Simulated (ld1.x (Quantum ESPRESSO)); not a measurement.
# uranium (U): TM pseudisation with Wu–Cohen, scalar-relativistic reference atom.

Input for ld1.x (Quantum ESPRESSO) 7.5:

```
&input
   title='U', zed=92., rel=1, dft='WC', iswitch=3,
   config='[Rn] 5f3 6d1 7s2 7p0',
   nld=4, rlderiv=4.05, eminld=-6.0, emaxld=5.0, deld=0.02
 /
 &inputp
   pseudotype=2, tm=.true., lloc=0,
   nlcc=.false.,
   file_pseudopw='U.UPF', file_wfcaegen='ae.wfc', file_wfcncgen='nc.wfc', file_beta='beta', file_chi='chi'
 /
4
6P  2  1   6.00   0.00  2.35  2.35  0.0
6D  3  2   1.00   0.00  3.75  3.75  0.0
5F  4  3   3.00   0.00  1.15  1.15  0.0
6S  1  0   2.00   0.00  1.95  1.95  0.0
 &test
   configts(1)='5f3 6s2 6p6 6d1 7s2 7p0'
 /
```

Command:

```bash
ld1.x < U.in > U.out
```

Output (shortened: banner, matrices, multipoles, cross overlaps and the repeated all-electron block are left out):

```
[... start of the log left out ...]
     --------------------- Generating NC pseudopotential ---------------------

      Generating local pot.: lloc=0, matching radius rcloc =   1.9500

      Wfc   6P  rcut= 2.347  Using Troullier-Martins method

      Wfc   6D  rcut= 3.774  Using Troullier-Martins method

      Wfc   5F  rcut= 1.137  Using Troullier-Martins method

     ------------------- End of pseudopotential generation -------------------

     Computing logarithmic derivative in   4.04298

       Warning: n=2, l=1 expected 0 nodes, found 1
       Setting wfc to zero for this iteration
       (This warning will only be printed once per wavefunction)

       Warning: n=3, l=2 expected 0 nodes, found 1
       Setting wfc to zero for this iteration
       (This warning will only be printed once per wavefunction)

       Warning: n=2, l=0 expected 1 nodes, found 0
       Setting wfc to zero for this iteration
       (This warning will only be printed once per wavefunction)

       Warning: n=4, l=3 expected 0 nodes, found 1
       Setting wfc to zero for this iteration
       (This warning will only be printed once per wavefunction)

 %%%%%%%%%%%%%%%%%%%%%%%%%%%%%%%%%%%%%%%%%%%%%%%%%%%%%%%%%%%%%%%%%%%%%%%%%%%%%%
     Error in routine run_pseudo (1):
     Errors in PS-KS equation
 %%%%%%%%%%%%%%%%%%%%%%%%%%%%%%%%%%%%%%%%%%%%%%%%%%%%%%%%%%%%%%%%%%%%%%%%%%%%%%

     stopping ...
```

The run stopped because the pseudo-atom solver did not find the valence states with the expected number of nodes, which is the usual sign of a ghost state.

The run took about 1.6 s on one core of a shared server CPU.
